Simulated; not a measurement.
All-electron atom: Es2+ in [Rn] 5f11. Method: scalar-relativistic Kohn-Sham, PBE, spin-unpolarised, spherical densities, point nucleus; computed with a radial shooting solver on a logarithmic mesh with Libxc functionals.

Normalised radial functions P(r) = r R(r), r in bohr:

```
   r/bohr * 6s, o 5f, + 7s (the largest magnitude, 1.07, reaches the edge; | marks zero, & curves that meet)
0.0009512                             o+*
 0.001525                             o+ *
 0.002445                             o+ *
  0.00392                             o+  *
 0.006284                             o+ *
  0.01007                             o+*
  0.01615                            &o
  0.02589                        *  + o
  0.04151                         * + |o
  0.06655                             |+o*
   0.1067                             |  +   &
   0.1711                       *   + |           o
   0.2742                       *   + |         o
   0.4396                      o      |    +        *
   0.7048     o                    *+ |
     1.13  *    o             +       |
    1.812              *  o           |      +
    2.928                         o * |                +
    4.694                            o*        +
    7.525                             &+
```

6s: eigenvalue -72.772 eV, 5 radial nodes at r = 0.0133, 0.0560, 0.144, 0.316, 0.674 bohr, <r> = 1.28 bohr, 90 % of the charge inside 1.82 bohr. 5f: eigenvalue -19.025 eV, 1 radial node at r = 0.377 bohr, <r> = 1.14 bohr, 90 % of the charge inside 1.85 bohr. 7s (empty): eigenvalue -15.571 eV, 6 radial nodes at r = 0.0133, 0.0560, 0.144, 0.314, 0.657, 1.52 bohr, <r> = 3.25 bohr, 90 % of the charge inside 4.64 bohr.

The run behind this took 0.23 s on one thread (processor not recorded).
